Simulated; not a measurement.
Spin polarisation of the 5f12 shell in Fm2+. Start: [Rn] 5f(up 6, down 6); electrons of 5f are moved from spin down to spin up, other shells keep equal spins. Method: scalar-relativistic Kohn-Sham, r2SCAN, spin-polarised, spherical densities, finite nucleus; meta-GGA in the generalised Kohn-Sham scheme; Fermi nuclear charge, rms radius of each element as measured or else 0.836 A^(1/3) + 0.57 fm; computed with a radial shooting solver on a logarithmic mesh with Libxc functionals.

| moment (Bohr magnetons) | E - E(0) (eV) | e(5f up) (eV) | e(5f down) (eV) | 6p down minus up (eV) | 6s down minus up (eV) | 5d down minus up (eV) |
|---|---|---|---|---|---|---|
| 0 | 0.000 | -19.615 | -19.615 | 0.000 | 0.000 | 0.000 |
| 0.5 | -0.049 | -19.808 | -19.416 | 0.197 | 0.321 | 0.437 |
| 1 | -0.196 | -19.995 | -19.212 | 0.393 | 0.643 | 0.873 |
| 1.5 | -0.441 | -20.177 | -19.002 | 0.590 | 0.964 | 1.310 |
| 2 | -0.784 | -20.353 | -18.785 | 0.788 | 1.287 | 1.746 |

At moment 2 the spin-polarisation energy is -0.784 eV and the 5f exchange splitting 1.567 eV, that is 0.784 eV per Bohr magneton; E = -I m^2/4 would give I = 0.784 eV.

Cost: 5 timed runs behind this took 0.42 to 0.45 s of wall time each (median 0.42 s), on one thread (processor not recorded).
